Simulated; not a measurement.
Species: Yb III. Configuration: [Xe] 4f14.

All-electron calculation, Dirac Kohn-Sham, PBE, spin-unpolarised, spherical densities, finite nucleus; Fermi nuclear charge, rms radius 5.3108 fm. Program: a radial shooting solver on a logarithmic mesh with Libxc functionals.

Energy parts (eV):
| part | energy |
|---|---|
| total | -382961.98 |
| kinetic | 425321.98 |
| electron-nucleus | -949928.34 |
| Hartree | 149653.22 |
| exchange-correlation | -8008.84 |

Orbitals (lengths in bohr, moments of r in powers of bohr):
1s1/2: occ. 2; eigenvalue (eV) -61164.80; <1/r> 80.61
2s1/2: occ. 2; eigenvalue (eV) -10369.12; <1/r> 19.46
2p1/2: occ. 2; eigenvalue (eV) -9892.197; <1/r> 19.44
2p3/2: occ. 4; eigenvalue (eV) -8845.183; <1/r> 16.69
3s1/2: occ. 2; eigenvalue (eV) -2348.315; <1/r> 7.134
3p1/2: occ. 2; eigenvalue (eV) -2137.566; <1/r> 7.051
3p3/2: occ. 4; eigenvalue (eV) -1915.329; <1/r> 6.345
3d3/2: occ. 4; eigenvalue (eV) -1556.236; <1/r> 6.234
3d5/2: occ. 6; eigenvalue (eV) -1507.679; <1/r> 6.063
4s1/2: occ. 2; eigenvalue (eV) -473.6491; <1/r> 2.985
4p1/2: occ. 2; eigenvalue (eV) -388.3229; <1/r> 2.874
4p3/2: occ. 4; eigenvalue (eV) -338.0391; <1/r> 2.629
4d3/2: occ. 4; eigenvalue (eV) -197.6428; <1/r> 2.406
4d5/2: occ. 6; eigenvalue (eV) -188.4909; <1/r> 2.346
5s1/2: occ. 2; eigenvalue (eV) -69.5754; <1/r> 1.105
5p1/2: occ. 2; eigenvalue (eV) -46.5284; <1/r> 0.9679
5p3/2: occ. 4; eigenvalue (eV) -40.3985; <1/r> 0.8819
4f5/2: occ. 6; eigenvalue (eV) -18.3530; <1/r> 1.753
4f7/2: occ. 8; eigenvalue (eV) -17.0333; <1/r> 1.719

The highest occupied level is 4f7/2 at -17.033 eV. The density falls to 0.001 e/bohr^3 at r = 3.30 bohr. The electron density at the nucleus is 1.027e+06 e/bohr^3. For comparison, the ionisation energy in NIST's Atomic Spectra Database is 25.05 eV (semi-empirical). In exact Kohn-Sham theory the highest level is minus the ionisation energy, but local and semilocal functionals leave it too shallow, through self-interaction and a potential that decays too fast; potentials with the right tail come closer. Summed over all electrons, <r^2> = 36.15 bohr^2, which gives a Langevin (diamagnetic) susceptibility term of -28.6 x 10^-6 cm^3/mol.

Cost: the calculation behind this took 0.2 s on one thread (processor not recorded).
